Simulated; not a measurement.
The numbers below are computed, except where a source is named.
Species: Kr. Configuration: [Ar] 3d10 4s1.5 4p6 5s0.5 (fractional occupations, a model configuration). Code: a radial shooting solver on a logarithmic mesh with Libxc functionals. Model: scalar-relativistic Kohn-Sham, revPBE, spin-polarised, spherical densities, finite nucleus; open shells are filled with parallel spins first; Fermi nuclear charge, rms radius 4.1884 fm.

X-ray form factor f0, the Fourier transform of the density (f0(0) = 36):

| sin(theta)/lambda (1/angstrom) | f0 (electrons) |
|---|---|
| 0.05 | 35.087 |
| 0.1 | 33.173 |
| 0.15 | 30.889 |
| 0.2 | 28.537 |
| 0.25 | 26.361 |
| 0.3 | 24.460 |
| 0.4 | 21.374 |
| 0.5 | 18.845 |
| 0.6 | 16.570 |
| 0.8 | 12.637 |
| 1 | 9.759 |
| 1.25 | 7.572 |
| 1.5 | 6.382 |
| 2 | 5.059 |

Run time: the run behind this took 0.32 s of wall time on one thread (processor not recorded).
